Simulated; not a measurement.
```yaml
crystal:
  periodic: [false, false, false]
  atoms:
    - {symbol: C, position_ang: [0.076513, 1.465611, 0.241162]}
    - {symbol: Si, position_ang: [-0.388544, -0.284923, 0.666014]}
    - {symbol: F, position_ang: [0.263750, -0.631790, 2.095409]}
    - {symbol: Si, position_ang: [0.343785, -1.879094, -0.871093]}
    - {symbol: H, position_ang: [-0.393673, 1.763053, -0.699696]}
    - {symbol: H, position_ang: [-0.259764, 2.149292, 1.025285]}
    - {symbol: H, position_ang: [1.157797, 1.569823, 0.130163]}
    - {symbol: H, position_ang: [-1.863416, -0.419397, 0.808925]}
    - {symbol: H, position_ang: [-0.587154, -2.077677, -2.016195]}
    - {symbol: H, position_ang: [1.733906, -1.705899, -1.376873]}
basis:
  gaussian: {orbitals: pcseg-2, fitting: {mean_field: def2-universal-jkfit}}
magnetization: {spin_polarized: true, initial_magnetization: 7}
hamiltonian: {xc: {name: SVWN5}}
output: {forces: true}
```

```sh
$ dft run in.yaml --threads 4 --pin off --events-out ev --progress --plain --max-ram 10444MiB
```

Output, abridged:

```
Functional definition: SVWN5
516 factors; integrals over basis functions are off by at most 1.2e0 eV
mean field evaluation 1: about -19484.2002 eV, gradient 5.1e1 eV
mean field evaluation 2: about -19390.8170 eV, gradient 1.0e2 eV
mean field evaluation 4: about -19471.0597 eV, gradient 5.2e1 eV
mean field evaluation 8: about -19498.7140 eV, gradient 1.3e-1 eV
mean field evaluation 16: about -19498.7119 eV, gradient 2.1e-5 eV
mean field -19498.71186096 eV, -716.5644441888 hartree, gradient 4.7e-6 eV, S^2 15.753566; 8 other end points of the search recorded, 0 dependent functions left out
reference -19498.71190889 eV, -716.5644459502 hartree; 28, 21 occupied and 184, 191 virtual orbitals, 516 factors
Total energy: -19498.71190889 eV, -716.5644459502 hartree
Atom 0 at     0.076513     1.465611     0.241162 Å, force    -0.277937     3.109203    -0.337851 eV/Å
Atom 1 at    -0.388544    -0.284923     0.666014 Å, force     1.650668    -1.616893     0.237422 eV/Å
Atom 2 at     0.263750    -0.631790     2.095409 Å, force    -0.092948     0.569446     1.271532 eV/Å
Atom 3 at     0.343785    -1.879094    -0.871093 Å, force    -1.375290    -1.863241     3.048149 eV/Å
Atom 4 at    -0.393673     1.763053    -0.699696 Å, force    -0.390534    -0.277105    -0.204771 eV/Å
Atom 5 at    -0.259764     2.149292     1.025285 Å, force    -0.226218     0.152032     0.466479 eV/Å
Atom 6 at     1.157797     1.569823     0.130163 Å, force     0.635214    -0.806151     0.202848 eV/Å
Atom 7 at    -1.863416    -0.419397     0.808925 Å, force    -2.215168     0.868078     0.755260 eV/Å
Atom 8 at    -0.587154    -2.077677    -2.016195 Å, force    -1.529549    -0.652936    -3.260660 eV/Å
Atom 9 at     1.733906    -1.705899    -1.376873 Å, force     3.821762     0.517566    -2.178407 eV/Å
Dipole moment:    -0.063717     0.955135    -0.205625 e Å
```

Task: Something in this input is off. What?

Result: The spin is set far too high for this molecule. The run converged. The result belongs to that input, not to the molecule as meant.
